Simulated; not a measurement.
CH6BNSSi. The species carries charge 0 and has multiplicity 1. The bonds changed during the relaxation, so this is another structure than the one it started from. Geometry: relaxed with PBE0-D4/def2-TZVP. It is one conformer, not always the lowest.

```xyz
11

B    -1.633   -0.367   -0.094
C    -0.475   -0.237   -1.137
S    -0.162   -1.806   -0.053
Si    1.069   -0.037   -0.214
N     1.206    1.134    0.991
H    -1.601    0.277    0.919
H    -2.668   -0.860   -0.441
H    -0.568   -0.466   -2.192
H     2.395   -0.321   -0.794
H     0.387    1.459    1.479
H     2.048    1.225    1.536
```

What is the dipole moment at B3LYP/def2-TZVPP? (Estimate.)

The program gave: 3.38 D, with components (3.04, 1.38, 0.55) D in this frame, pointing from negative to positive charge.

And with PBE, r2SCAN, ωB97M-V? (An estimate is asked.)

The program gave: PBE 3.32 D, r2SCAN 3.37 D, ωB97M-V 3.42 D.

Give the Mulliken charges with B3LYP, ωB97M-V, PBE in def2-TZVPP. (An estimate is asked.)

Computed: 
| atom | B3LYP | ωB97M-V | PBE |
| --- | --- | --- | --- |
| B1 | -0.10 | -0.25 | -0.14 |
| C2 | -0.19 | -0.23 | -0.13 |
| S3 | -0.18 | -0.11 | -0.12 |
| Si4 | 0.48 | 0.44 | 0.39 |
| N5 | -0.38 | -0.34 | -0.37 |
| H6 | -0.03 | 0.02 | -0.03 |
| H7 | 0.02 | 0.07 | 0.01 |
| H8 | 0.12 | 0.14 | 0.11 |
| H9 | -0.06 | -0.01 | -0.05 |
| H10 | 0.16 | 0.15 | 0.17 |
| H11 | 0.15 | 0.12 | 0.16 |

B3LYP here is the variant with VWN-RPA as its local correlation; programs differ in this.

Wall-clock times of runs on this molecule (11 atoms): B97M-V/def2-TZVPP single point, 5.5 s; PBE0-D4/def2-TZVPP single point, 6 s; wB97M-V/def2-TZVPP single point, 13 s; PBE0-D4/def2-TZVP relaxation, 40 s; PBE0-D4/def2-TZVP vibrational analysis, 1.9 min. They ran on 4 threads of Intel Xeon Platinum 8259CL (where recorded). Some hosts were shared, and the program was a development build.
